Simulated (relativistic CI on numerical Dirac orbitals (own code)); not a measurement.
# Slater and spin-orbit integrals, Np III

These numbers are calculated, not measured: Dirac-Coulomb-Breit CI, separate exchange-only KLI orbitals for each configuration, a model potential for QED, valence Slater integrals scaled by 0.85, P86 correlation energy added to each configuration (own radial code, finite nucleus).

Slater integrals F^k, G^k are unscaled and averaged over j, outside the closed core [Rn]; ζ comes from projecting the Hamiltonian with its Breit term on Σ l·s of the shell.

- 5f5: F^2(5f,5f) = 66376, F^4(5f,5f) = 42596, F^6(5f,5f) = 30999, ζ(5f) = 1727.9 cm⁻¹; <r>(5f) = 1.468, <r^2>(5f) = 2.689 (bohr units).
- 5f4 7s: F^2(5f,5f) = 71076, F^4(5f,5f) = 45950, F^6(5f,5f) = 33553, ζ(5f) = 1931, G^3(5f,7s) = 5314.4 cm⁻¹; <r>(5f) = 1.386, <r^2>(5f) = 2.359, <r>(7s) = 3.507, <r^2>(7s) = 13.69 (bohr units).
- 5f4 6d: F^2(5f,5f) = 70329, F^4(5f,5f) = 45407, F^6(5f,5f) = 33137, ζ(5f) = 1924.8, F^2(5f,6d) = 31125, F^4(5f,6d) = 17090, G^1(5f,6d) = 20404, G^3(5f,6d) = 14820, G^5(5f,6d) = 11034, ζ(6d) = 1320.2 cm⁻¹; <r>(5f) = 1.398, <r^2>(5f) = 2.405, <r>(6d) = 2.71, <r^2>(6d) = 8.404 (bohr units).

In this model ζ of a weakly bound d, f or g electron outside closed shells comes out too small, for d by up to a factor of two or three and at times with the wrong sign; that of an outer p electron is too small as well.

Correlation outside the listed configurations is missing or only estimated: errors of thousands of cm⁻¹ between configurations and terms are usual at this charge. Rates and lifetimes follow the computed energies and can be off by large factors. The fine structure of a lone outer electron comes out too small, for d and f at times inverted, and misplaced configurations move strength between like terms. The computed lowest level isn't the tabulated ground level, which NIST ASD gives as 5f5 6H°5/2.

Averages of the first 6 configurations, taken without configuration mixing, which lowers the lowest level and can move excited configurations by several eV; other configurations of the list can lie among them:

```json
{"Configuration": "5f5", "Parity": "odd", "States": "2002", "Average energy above the lowest level (eV)": "5.3"}
{"Configuration": "5f4 7s", "Parity": "even", "States": "2002", "Average energy above the lowest level (eV)": "5.3"}
{"Configuration": "5f4 6d", "Parity": "even", "States": "10010", "Average energy above the lowest level (eV)": "5.6"}
{"Configuration": "5f3 6d 7s", "Parity": "odd", "States": "7280", "Average energy above the lowest level (eV)": "8.6"}
{"Configuration": "5f3 7s2", "Parity": "odd", "States": "364", "Average energy above the lowest level (eV)": "9.6"}
{"Configuration": "5f4 8s", "Parity": "even", "States": "2002", "Average energy above the lowest level (eV)": "14.4"}
```

The calculation behind this took 1.8 s on one thread (processor not recorded).
